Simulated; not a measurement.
Reaction (formal exchange of groups at a Ge–C bond): `OC[CH2][GeH3]` + `CC(Cl)CF` → `FC[CH](Cl)[GeH3]` + `CCCO`

Gas-phase electronic energies from the program, PBE0-D4/def2-TZVP geometries. CBS: MP2 limit from def2 TZ/QZ plus the TZ coupled-cluster correction, frozen cores. Functionals use def2-TZVPP. For Ge outer-core shells are correlated without core-valence functions, which leaves a few kJ/mol of doubt a bond. Scalar relativity is left out up to krypton. Each species was taken in one conformer, which may not be the lowest.

`OC[CH2][GeH3]`:

Z-matrix (Å, degrees):
```
C
C 1 1.508
O 1 1.416 2 108.3
H 1 1.100 2 110.0 3 -120.9
H 1 1.100 2 110.0 3 120.9
Ge 2 1.959 1 113.1 3 -180.0
H 2 1.093 1 109.8 3 58.9
H 2 1.093 1 109.8 3 -58.8
H 3 0.960 1 108.6 2 -180.0
H 6 1.540 2 110.4 1 60.1
H 6 1.540 2 110.4 1 -59.8
H 6 1.537 2 110.0 1 -179.8
```

`CC(Cl)CF`:

Z-matrix (Å, degrees):
```
C
C 1 1.508
H 1 1.092 2 109.2
H 1 1.090 2 110.9 3 -119.8
H 1 1.092 2 110.7 3 119.6
Cl 2 1.792 1 110.7 3 -179.0
C 2 1.514 1 113.4 3 -59.5
H 2 1.091 1 110.9 3 63.9
F 7 1.382 2 109.0 1 61.9
H 7 1.092 2 110.9 1 -178.9
H 7 1.094 2 110.6 1 -57.2
```

`FC[CH](Cl)[GeH3]`:

Cartesian coordinates in Å:
```
F -1.292 -0.745 -2.135
C -0.226 -0.523 -1.288
C -0.670 0.133 -0.014
Cl -1.301 1.777 -0.324
Ge 0.794 0.273 1.310
H 0.502 0.096 -1.819
H 0.222 -1.497 -1.059
H -1.494 -0.434 0.422
H 1.311 -1.139 1.642
H 1.922 1.114 0.699
H 0.234 0.945 2.566
```

`CCCO`:

```xyz
12

C    -0.119   -0.665    1.367
C    -0.042    0.449    0.337
C    -0.031   -0.080   -1.084
O    -0.015    0.939   -2.060
H     0.731   -1.348    1.278
H    -0.119   -0.268    2.384
H    -1.031   -1.255    1.242
H     0.864    1.045    0.503
H    -0.890    1.133    0.447
H     0.819   -0.767   -1.218
H    -0.940   -0.658   -1.273
H     0.771    1.474   -1.923
```

| species | r2SCAN energy (Eh) |
| --- | --- |
| `OC[CH2][GeH3]` | -2233.20116 |
| `CC(Cl)CF` | -677.93298 |
| `FC[CH](Cl)[GeH3]` | -2716.81085 |
| `CCCO` | -194.31619 |

Question: Work out ΔE.

Answer: ΔE = (-2716.81085) + (-194.31619) − (-2233.20116) − (-677.93298) = 0.00710 Eh = +4.5 kcal/mol. CCSD(T)/CBS gives +4.6 kcal/mol.

Largest T1 diagnostic among the species: 0.011.

Wall-clock times of runs on species here (11 to 12 atoms): PBE0-D4/def2-TZVPP single point (4 runs), 2.7 to 6.5 s each on 2 to 4 threads; PBE0-D4/def2-TZVP relaxation (4 runs), 17 to 34 s each on 2 to 4 threads, plus one NVIDIA H100 GPU for one of the runs; CCSD(T)/def2-TZVPP single point (4 runs), 4.3 s to 4.3 min each on 2 to 4 threads, plus one NVIDIA H100 GPU for one of the runs; PBE0-D4/def2-TZVP vibrational analysis (2 runs), 2.4 to 3.9 min each on 2 to 4 threads. They ran on various AMD EPYC and Arm Neoverse processors (where recorded). Some hosts and some GPUs were shared, and the program was a development build.
